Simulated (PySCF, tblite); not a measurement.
Isomers of C6H5F3N2S, one GFN2-xTB conformer each. Single-point energies are computed at PBE0/pcSseg-1 (PySCF, gas phase, no added dispersion term), electronic only.

Task: Rank them by PBE0/pcSseg-1 energy, lowest first (kcal/mol).
A. `[F:1][C:2]([F:3])([F:4])[c:5]1[s:6][n:7][n:8][c:9]1[CH:10]1[CH2:11][CH2:12]1` with N8–C9–C10–C11 34°
B. `[F:1][C:2]([F:3])([F:4])[c:5]1[n:6][n:7][s:8][c:9]1[CH:10]1[CH2:11][CH2:12]1` with S8–C9–C10–C11 -34°

Result: A (0.0), B (0.7).

Neighbours under 2.5 kcal/mol apart (FC(F)(F)c1snnc1C1CC1 and FC(F)(F)c1nnsc1C1CC1) can change places with a better method, another conformer or zero-point energy. GFN2-xTB itself gives, in the same order: 1.1, 0.0. GFN2-xTB puts FC(F)(F)c1nnsc1C1CC1 lowest instead.

Task: Which frontier levels, dipoles and rotational constants go with these structures?

Result: 
```tsv
SMILES	HOMO (eV, PBE0/pcSseg-1)	LUMO (eV)	dipole (D)	A, B, C (MHz)
FC(F)(F)c1snnc1C1CC1	-7.80	-2.17	1.26	1114, 751.8, 505.9
FC(F)(F)c1nnsc1C1CC1	-7.85	-1.98	5.09	1183, 717.6, 503.1
```

Task: What happens when harmonic zero-point energies from GFN2-xTB frequencies are added?

Result: 
```json
{"SMILES": "FC(F)(F)c1snnc1C1CC1", "ZPE (kcal/mol)": "67.1", "electronic (kcal/mol)": "0.0", "with ZPE (kcal/mol)": "0.0"}
{"SMILES": "FC(F)(F)c1nnsc1C1CC1", "ZPE (kcal/mol)": "67.1", "electronic (kcal/mol)": "0.7", "with ZPE (kcal/mol)": "0.7"}
```

The zero-point energies span 0.0 kcal/mol. The order is unchanged.

Wall-clock times with 17 atoms in the input, where recorded: PBE0/pcSseg-1 NMR shielding in PySCF (2 runs), 45 s to 3 min each. They ran on one thread of Arm Neoverse V2 (where recorded). Each time covers all that its run computed. Some hosts were shared, so the times are rough.
